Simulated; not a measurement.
Consider the substitution at a C–In bond: `C=C[CH2][InH][F]` + `BN` → `BNCC=C` + `[F][InH2]`.

Calculated with an electronic-structure code (gas phase, PBE0-D4/def2-TZVP geometries, no zero-point term in ΔE). CCSD(T)/CBS is the MP2 limit (def2-TZVPP, def2-QZVPP) plus CCSD(T) − MP2 in def2-TZVPP, frozen cores. This one scheme is used for every species. DFT in def2-TZVPP. HSE06 is defined as in plane-wave codes. def2 core potentials past Kr. For In outer-core shells are correlated without core-valence functions, which leaves a few kJ/mol of doubt a bond. Each species was taken in one conformer, which may not be the lowest.

| level | ΔE (kcal/mol) | difference from CCSD(T)/CBS |
| --- | --- | --- |
| PBE0-D4 | 12.3 | -1.5 |
| r2SCANh-D4 | 12.9 | -0.9 |
| r2SCAN0-D4 | 12.5 | -1.3 |
| HSE06-D4 | 12.4 | -1.4 |
| ωB97X-V | 10.7 | -3.1 |
| ωB97M-V | 11.6 | -2.2 |
| PBE | 13.0 | -0.8 |
| revPBE | 13.7 | -0.1 |
| r2SCAN0 | 12.5 | -1.3 |
| LC-ωPBE | 11.0 | -2.8 |
| HF/def2-SVP | 6.7 | -7.1 |
| MP2/def2-TZVPP | 14.9 | 1.1 |
| SCS-MP2/def2-TZVPP | 13.2 | -0.6 |
| HF/def2-QZVPP | 8.8 | -5.0 |
| MP2/def2-QZVPP | 15.6 | 1.8 |
| SCS-MP2/def2-QZVPP | 13.8 | 0.0 |
| CCSD(T)/CBS | 13.8 | 0 |

Largest T1 diagnostic among the species: 0.016.

From PBE to PBE0 (25 % exact exchange), in def2-TZVPP and without D4, ΔE moves by −0.8 kcal/mol. In def2-TZVPP, CCSD(T) changes the Hartree–Fock value by +3.7 kcal/mol (the triples alone add +0.5 kcal/mol) and MP2 changes it by +6.0 kcal/mol.

CCSD(T)/CBS has its own doubt, a few kJ/mol and more with outer-core shells, so smaller differences from it don't rank the levels.

Wall times of runs on species here (4 to 13 atoms): HSE06-D4/def2-TZVPP single point (2 runs), 0.65 to 0.9 s each on 2 threads; r2SCANh-D4/def2-TZVPP single point (4 runs), 1.1 to 4.7 s each on 2 to 4 threads; PBE0-D4/def2-TZVP relaxation (4 runs), 3.3 to 44 s each on 2 to 4 threads; PBE0-D4/def2-TZVP vibrational analysis (4 runs), 9 s to 2.8 min each on 2 to 4 threads. They ran on Arm Neoverse V1 or Arm Neoverse V2 (where recorded). Some hosts were shared, and the program was a development build.
